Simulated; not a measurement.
**MP2, SCS-MP2 and SOS-MP2 from spin components**

System: C5H6O (SMILES C=C1CCC1=O), singlet, geometry from GFN2-xTB. Level: MP2/def2-SVPD run with an electronic-structure code. Sums are taken with unrounded values, so a last digit can differ.

Input for the program:
Input:
```yaml
crystal:
  periodic: [false, false, false]
  atoms:
    - {symbol: C, position_ang: [1.80638033, 0.78199171, 0.45047481]}
    - {symbol: C, position_ang: [0.57166580, 0.48165759, 0.08097101]}
    - {symbol: C, position_ang: [-0.57957687, 1.24082584, -0.53686845]}
    - {symbol: C, position_ang: [-1.42050967, -0.05252816, -0.50216590]}
    - {symbol: C, position_ang: [-0.22837140, -0.76662303, 0.11867376]}
    - {symbol: O, position_ang: [-0.02706529, -1.89012654, 0.48728392]}
    - {symbol: H, position_ang: [2.44965406, 0.03274551, 0.88119180]}
    - {symbol: H, position_ang: [2.21398852, 1.77407179, 0.33760981]}
    - {symbol: H, position_ang: [-0.37431644, 1.62649791, -1.53407216]}
    - {symbol: H, position_ang: [-0.96120296, 2.05144075, 0.08164189]}
    - {symbol: H, position_ang: [-1.71149945, -0.45004155, -1.47239417]}
    - {symbol: H, position_ang: [-2.29763049, -0.02564573, 0.14124005]}
basis:
  gaussian:
    orbitals: def2-SVPD
magnetization: {spin_polarized: false}
correlation: {method: mp2}
```

It gave an SCF energy of -267.453766 Eh, a same-spin correlation energy of -0.220684 Eh and an opposite-spin one of -0.650818 Eh.

### Question
Work out the MP2, SCS-MP2 (6/5 and 1/3) and SOS-MP2 (1.3 and 0) correlation and total energies.

### Answer
MP2: -0.650818 + (-0.220684) = -0.871501 Eh, total -268.325267 Eh, as the program printed. SCS-MP2: 1.2 × (-0.650818) + (-0.220684)/3 = -0.854542 Eh, total -268.308308 Eh. SOS-MP2: 1.3 × (-0.650818) = -0.846063 Eh, total -268.299829 Eh. Opposite spins carry 75 % of the MP2 correlation; same-spin pairs are already kept apart by exchange.
